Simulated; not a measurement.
Ga4+, configuration [Ar] 3d9.

Method: Dirac Kohn-Sham, PBE, spin-unpolarised, spherical densities, point nucleus; open shells are shared between the two j in proportion to 2j + 1; computed with a radial shooting solver on a logarithmic mesh with Libxc functionals.

Energy parts (Ry):
| part | energy |
|---|---|
| total | -3879.07311 |
| kinetic | 3956.43441 |
| electron-nucleus | -9244.56874 |
| Hartree | 1556.93402 |
| exchange-correlation | -147.87281 |

Orbitals (lengths in bohr, moments of r in powers of bohr; r(90%) holds 90 % of the orbital's charge):
| orbital | occ. | eigenvalue (Ry) | r(90%) | <r^4> | small-component weight |
|---|---|---|---|---|---|
| 1s1/2 | 2 | -756.0601 | 0.0868 | 0.00002599 | 1.25e-02 |
| 2s1/2 | 2 | -97.12453 | 0.337 | 0.005429 | 2.41e-03 |
| 2p1/2 | 2 | -86.47862 | 0.308 | 0.003842 | 2.40e-03 |
| 2p3/2 | 4 | -84.44593 | 0.313 | 0.004085 | 2.36e-03 |
| 3s1/2 | 2 | -15.14164 | 0.967 | 0.3736 | 5.52e-04 |
| 3p1/2 | 2 | -11.68627 | 1.02 | 0.4604 | 5.05e-04 |
| 3p3/2 | 4 | -11.41392 | 1.03 | 0.4885 | 4.93e-04 |
| 3d3/2 | 3.6 | -5.58658 | 1.24 | 1.067 | 3.77e-04 |
| 3d5/2 | 5.4 | -5.54920 | 1.25 | 1.091 | 3.73e-04 |

The highest occupied level is 3d5/2 at -75.501 eV. The density falls to 0.001 e/bohr^3 at r = 2.38 bohr.

Run time: the run behind this took 0.12 s of wall time on one thread (processor not recorded).
